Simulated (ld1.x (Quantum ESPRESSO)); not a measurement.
Logarithmic derivatives: hydrogen, ultrasoft

hydrogen (H), ultrasoft, made with ld1.x (Quantum ESPRESSO) 7.5 (PBE, scalar-relativistic). Core none, reference 1s0.5 (charge +0.5). Waves: 1s (bound): rcut 0.75, rcutus 0.85 bohr; 1s channel at 0.1 Ry: rcut 0.75, rcutus 0.85 bohr; 2p channel at -0.1 Ry: rcut 0.55, rcutus 0.65 bohr; 2p channel at 1.45 Ry: rcut 0.55, rcutus 0.65 bohr. Local part: all-electron potential smoothed inside 0.50 bohr (lloc = -1). Core correction: none. Augmentation charge: PSQ, inside the norm-conserving radii.

The phase is arctan(r·u′/u) with u = r·R(r), unwrapped; energies in Ry, scanned from -3 to 5 Ry. A pole is an energy at which the radial function vanishes at the test radius. The pseudo phase is shifted by a multiple of π to meet the all-electron one at the reference energy, and phase errors are pseudo minus all-electron; the curves can meet again beyond the range given. Levels narrower than the energy grid can be missing from the lists of poles.

```
channel  radius (bohr)  reference energy (Ry)  poles, all-electron  poles, pseudo  unbroken range about the reference energy with phases within 0.05 rad  phase error 1 Ry above the reference energy (rad)
      s           0.94                  -0.93                 none           none                                                        the whole range                                             +0.000
      p           0.94                  -0.10                 none           none                                                        the whole range                                             +0.000
```

The ghost test of this file was not conclusive. Its overlap operator is not positive definite in a basis up to 400 Ry (lowest eigenvalue p -0.24), so the file is unfit for use: the generalised eigenproblem breaks down once the basis is large enough, and its test numbers describe a broken file.

Phases in the s channel:

```json
{"E (Ry)": "-3.00", "all-electron": "0.727", "pseudo": "0.727"}
{"E (Ry)": "-2.76", "all-electron": "0.676", "pseudo": "0.676"}
{"E (Ry)": "-2.52", "all-electron": "0.619", "pseudo": "0.619"}
{"E (Ry)": "-2.28", "all-electron": "0.554", "pseudo": "0.554"}
{"E (Ry)": "-2.04", "all-electron": "0.480", "pseudo": "0.480"}
{"E (Ry)": "-1.80", "all-electron": "0.396", "pseudo": "0.396"}
{"E (Ry)": "-1.56", "all-electron": "0.301", "pseudo": "0.301"}
{"E (Ry)": "-1.32", "all-electron": "0.195", "pseudo": "0.195"}
{"E (Ry)": "-1.08", "all-electron": "0.078", "pseudo": "0.078"}
{"E (Ry)": "-0.84", "all-electron": "-0.048", "pseudo": "-0.048"}
{"E (Ry)": "-0.60", "all-electron": "-0.180", "pseudo": "-0.180"}
{"E (Ry)": "-0.36", "all-electron": "-0.313", "pseudo": "-0.313"}
{"E (Ry)": "-0.12", "all-electron": "-0.444", "pseudo": "-0.444"}
{"E (Ry)": "0.12", "all-electron": "-0.567", "pseudo": "-0.567"}
{"E (Ry)": "0.36", "all-electron": "-0.682", "pseudo": "-0.682"}
{"E (Ry)": "0.60", "all-electron": "-0.785", "pseudo": "-0.785"}
{"E (Ry)": "0.84", "all-electron": "-0.878", "pseudo": "-0.878"}
{"E (Ry)": "1.08", "all-electron": "-0.959", "pseudo": "-0.959"}
{"E (Ry)": "1.32", "all-electron": "-1.031", "pseudo": "-1.031"}
{"E (Ry)": "1.56", "all-electron": "-1.095", "pseudo": "-1.095"}
{"E (Ry)": "1.80", "all-electron": "-1.151", "pseudo": "-1.151"}
{"E (Ry)": "2.04", "all-electron": "-1.200", "pseudo": "-1.200"}
{"E (Ry)": "2.28", "all-electron": "-1.244", "pseudo": "-1.244"}
{"E (Ry)": "2.52", "all-electron": "-1.283", "pseudo": "-1.284"}
{"E (Ry)": "2.76", "all-electron": "-1.319", "pseudo": "-1.319"}
{"E (Ry)": "3.00", "all-electron": "-1.351", "pseudo": "-1.351"}
{"E (Ry)": "3.24", "all-electron": "-1.379", "pseudo": "-1.380"}
{"E (Ry)": "3.48", "all-electron": "-1.406", "pseudo": "-1.406"}
{"E (Ry)": "3.72", "all-electron": "-1.430", "pseudo": "-1.430"}
{"E (Ry)": "3.96", "all-electron": "-1.452", "pseudo": "-1.452"}
{"E (Ry)": "4.20", "all-electron": "-1.473", "pseudo": "-1.473"}
{"E (Ry)": "4.44", "all-electron": "-1.492", "pseudo": "-1.492"}
{"E (Ry)": "4.68", "all-electron": "-1.510", "pseudo": "-1.510"}
{"E (Ry)": "4.92", "all-electron": "-1.527", "pseudo": "-1.527"}
```

Timing: the run behind this took 1.4 s on one thread (processor not recorded).
